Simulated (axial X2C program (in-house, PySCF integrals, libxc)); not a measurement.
**Which molecule has these constants?**

Calculated with an in-house relativistic program for diatomic molecules, spin-free (one-electron X2C) or two-component (2c: spin–orbit coupling with atomic mean-field Coulomb and Gaunt terms, which also bring small scalar terms), in Dyall basis sets with cores contracted in-house; open shells are unrestricted.

A two-component PBE0 calculation in a Dyall 3-zeta basis gave Re = 1.673 Å, ωe = 811.6 cm⁻¹, De = 2.74 eV, Ω = 3/2.

Task: Which molecule is it?
A. IF⁺
B. AtF⁺
C. BrF⁺
D. ClF⁺

Result: C. The others have IF⁺ 1.840 Å and 716.7 cm⁻¹ (Ω = 3/2); AtF⁺ 1.966 Å and 620.5 cm⁻¹ (Ω = 3/2); ClF⁺ 1.535 Å and 974.1 cm⁻¹ (Ω = 3/2).

Each entry is the lowest single determinant of a limited PBE0 search at one distance. De goes to single-determinant-based atoms at the same level (for ions the charge split of lowest energy) and is withheld (n/a) where an atom does not fit its ground term or J level. Main or longest-lived isotopes. Some light 2c atoms are not at their ground J level, so De misses part of their lowering (0.04 eV or less). The functionals have no current term, which raises determinants with orbital currents.

Timing: 4 timed runs behind this (inputs of 2 atoms) needed 2.1 to 14 s of wall time each, on one thread of various Arm Neoverse and Intel Xeon processors. The hosts were shared with other jobs.
